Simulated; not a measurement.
Cm L, configuration [Kr] 4d10 4f1. Calculated with a radial shooting solver on a logarithmic mesh with Libxc functionals: Dirac Kohn-Sham, BLYP, spin-unpolarised, spherical densities, finite nucleus; open shells fill j = l - 1/2 first; Fermi nuclear charge, rms radius 5.8153 fm.

Radial electron density D(r) = 4 pi r^2 rho(r):

r (bohr)  D(r) (e/bohr)
0.001637          52.02
0.002097          67.94
0.002709          87.13
0.0035            108.0
0.004521          128.1
0.005793          143.8
0.007483          152.1
0.009666          150.4
0.01239           141.5
0.016             133.4
0.02067           138.1
0.0267            159.7
0.03421           183.0
0.0442            185.4
0.05709           163.8
0.07316           153.6
0.0945            172.3
0.1221            170.1
0.1577            115.4
0.2021            80.52
0.261             90.67
0.3372            72.69
0.4321            27.92
0.5582            4.168
0.721            0.2061
0.9314         0.002684

D(r) has 4 maxima, at r = 0.00811, 0.0398, 0.107, 0.272 bohr, and minima at 0.0171, 0.0703, 0.207 bohr, inside which lie 2.10, 10.97, 29.34 electrons.

The run behind this took 0.11 s on one thread (processor not recorded).
